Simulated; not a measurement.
A geometry optimisation was started from the structure below. CH8Si3 (intended: SMILES C1[SiH2][SiH2][SiH2]1), flat 2D drawing taken as the geometry.

```xyz
12

C      1.4909     0.0000     0.0000
Si     0.0425    -1.4484     0.0000
Si    -1.4059     0.0000     0.0000
Si     0.0425     1.4484     0.0000
H      2.2753     0.7844     0.0000
H      2.2753    -0.7844     0.0000
H      1.0821    -2.4880     0.0000
H     -0.9970    -2.4880     0.0000
H     -2.4455    -1.0396     0.0000
H     -2.4455     1.0396     0.0000
H     -0.9970     2.4880     0.0000
H      1.0821     2.4880     0.0000
```
Charge 0, spin multiplicity 1.

The numbers are results of PBE0/def2-TZVP, restricted, not measurements.

After 18 energy evaluations the energy has fallen by 260.5 kcal/mol and the intended bonds are there. The end point (C2v): first-order saddle, 87i cm⁻¹. The lowest imaginary mode moves mainly H6, H5, H8, H11, H12.
Pushed off the saddle, the structure relaxes by a further 1.08 kcal/mol and now the bonds are those of the previous point (now against before: another conformation, Si–C–Si–Si torsions 26° against 0°). The end point (Cs): minimum.

Final geometry:
```xyz
12

C      1.3164     0.0170     0.3149
Si     0.1633    -1.4326    -0.1014
Si    -1.6805     0.0072     0.1321
Si     0.1634     1.4133    -0.2556
H      2.3147    -0.0068    -0.1243
H      1.4218     0.0760     1.4039
H      0.3195    -2.6453     0.7494
H      0.3338    -1.8333    -1.5262
H     -2.8395    -0.0430    -0.7964
H     -2.1666     0.0834     1.5385
H      0.3195     2.7108     0.4593
H      0.3339     1.6577    -1.7153
```

At the first point: The run left the plane of its flat start without a push: numerical noise or an electronic solution of lower symmetry broke it. Bonds are judged by distance (1.2 times the sum of covalent radii, 1.32 for bridging hydrogen, 1.5 where pieces are held stiffly; atoms across a flat four-ring of two O, N, S or halogen bridges, and doubly bridged s-block atoms, are not joined).
